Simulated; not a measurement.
Reaction (ligand exchange at the Si–C bond): `F[SiH2][CH2][AlH2]` + `CN[SiH3]` → `CN([SiH3])[SiH2]F` + `[CH3][AlH2]`

Program: an electronic-structure code. Geometries: PBE0-D4/def2-TZVP. ΔE: electronic, gas phase. CCSD(T)/CBS is the MP2 limit (def2-TZVPP, def2-QZVPP) plus CCSD(T) − MP2 in def2-TZVPP, frozen cores. This one scheme is used for every species. DFT in def2-TZVPP. One conformer a species, not always the lowest.

`F[SiH2][CH2][AlH2]`:

Cartesian coordinates in Å:
```
F -1.765 -2.061 -0.690
Si -1.297 -0.616 -0.171
C 0.537 -0.458 -0.199
Al 1.282 1.243 0.409
H -1.935 0.387 -1.062
H -1.827 -0.465 1.209
H 0.952 -1.253 0.432
H 0.871 -0.621 -1.231
H 1.672 1.428 1.935
H 1.510 2.417 -0.632
```

`CN[SiH3]`:

Cartesian coordinates in Å:
```
C 1.029 -0.185 -0.927
N 0.477 0.328 0.308
Si -1.129 0.007 0.819
H 2.119 -0.261 -0.865
H 0.648 -1.194 -1.106
H 0.781 0.421 -1.809
H 0.900 1.190 0.613
H -1.330 -1.467 0.856
H -2.203 0.563 -0.061
H -1.291 0.598 2.172
```

`CN([SiH3])[SiH2]F`:

Cartesian coordinates in Å:
```
C 1.076 0.383 -0.997
N 0.016 -0.044 -0.081
Si -1.390 0.970 -0.026
Si 0.304 -1.363 0.960
F 1.213 -0.970 2.220
H 1.810 -0.415 -1.137
H 1.607 1.265 -0.625
H 0.665 0.624 -1.982
H -2.004 1.045 -1.380
H -1.038 2.357 0.382
H -2.346 0.388 0.946
H -0.986 -1.846 1.495
H 1.075 -2.395 0.227
```

`[CH3][AlH2]`:

Cartesian coordinates in Å:
```
C 0.261 -0.837 0.181
Al -0.317 0.977 -0.244
H 1.064 -1.186 -0.473
H 0.655 -0.866 1.205
H -0.559 -1.558 0.141
H 0.694 2.018 -0.895
H -1.799 1.451 0.084
```

| level | ΔE (kcal/mol) |
| --- | --- |
| B2PLYP | -13.9 |
| HF/CBS(def2) | -13.9 |

What does CCSD(T)/CBS give? (Best estimate.)

The calculation gave: -14.1 kcal/mol. The listed levels differ from it by 0.2, 0.2 kcal/mol.

Largest T1 diagnostic among the species: 0.011.

The D4 term adds −1.4 kcal/mol with B3LYP and −0.8 kcal/mol with PBE0; it sums over pairs of atoms, weighted by their polarisabilities, and B3LYP, whose exchange is more repulsive, gets the larger term.

B3LYP here is the variant with VWN-RPA as its local correlation; programs differ in this.

CCSD(T)/CBS has its own doubt, a few kJ/mol and more with outer-core shells, so smaller differences from it don't rank the levels.

Wall times of runs on species here (7 to 13 atoms): PBE0-D4/def2-TZVPP single point (4 runs), 1.2 to 5.5 s each on 2 to 4 threads; MP2/def2-QZVPP single point (3 runs), 22 to 35 s each on 2 to 4 threads; PBE0-D4/def2-TZVP relaxation (4 runs), 4.3 to 46 s each on 2 to 4 threads; CCSD(T)/def2-TZVPP single point (4 runs), 6 s to 2.1 min each on 2 to 4 threads; PBE0-D4/def2-TZVP vibrational analysis (3 runs), 36 s to 2.9 min each on 2 threads; CCSD(T)/def2-QZVPP single point, 6.2 min on 2 threads. They ran on Arm Neoverse V1 or Intel Xeon Platinum 8581C (where recorded). Some hosts were shared with other jobs. The program was a development build.
